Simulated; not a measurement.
System: C$_{2}$H$_{3}$, charge 0, doublet.
wB97X-D3(BJ)/def2-SVP geometry:
```xyz
5

C      0.3487     0.5401     0.6561
C     -0.0999    -0.2285    -0.1661
H      0.7475     1.2249     1.3865
H     -1.0245    -1.1947    -2.0522
H     -1.2164    -1.8997    -2.2749
```
Charge 0, spin multiplicity 2.

Hartree-Fock and CCSD(T) correlation energies in hartree. Open shells are spin-unrestricted; no spin-orbit coupling. Correlated methods leave the cores frozen. No relativity. The UHF reference of C2H3 (saddle point or complex, doublet) is spin-contaminated (<S^2> up to 0.40 over the pure value in the sets run).

```
basis    X      E(HF)  E(corr, CCSD(T))
-------  -  ---------  ----------------
cc-pVTZ  3  -77.30600          -0.33213
cc-pVQZ  4  -77.31135          -0.34831
cc-pV5Z  5  -77.31249          withheld
```

Fit E(corr) = E∞ + A/X³ to X = 3 and 4, predict X = 5, and compare with the run.

A = (-0.33213 - (-0.34831))/(1/27 - 1/64) = 0.7556; E∞ = -0.34831 - A/64 = -0.36012; at X = 5, E∞ + A/125 = -0.35407. The run gave -0.35359, 0.48 mEh above the prediction. The same form on X = 4 and 5 gives E∞ = -0.35913, 0.99 mEh above the first estimate.
